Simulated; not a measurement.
Results at the PBE0-D4/def2-TZVP geometry: HOMO–LUMO gap (PBE/def2-TZVPP) 2.51 eV; LUMO energy (PBE/def2-TZVPP) -2.33 eV; size of the dipole moment (B3LYP/def2-TZVPP) 0.64 D.

**Question.** Which molecule gave them?
A. `C=[CH][Al]([CH3])[SiH3]`
B. `C[C@H]1[AlH][Si@@H]1C`
C. `ClC[SiH2][GeH3]`
D. `COC(O)Cl`

**Answer.** B. The others give `ClC[SiH2][GeH3]`: 5.80, -1.02, 1.55; `C=[CH][Al]([CH3])[SiH3]`: 3.68, -2.45, 1.33; `COC(O)Cl`: 6.37, -0.32, 2.24.

B3LYP here is the variant with VWN-RPA as its local correlation; programs differ in this.

Wall time of a run on species here: PBE0-D4/def2-TZVP vibrational analysis, 95 s. It ran on 4 threads of Arm Neoverse V2. Shared host; development build.
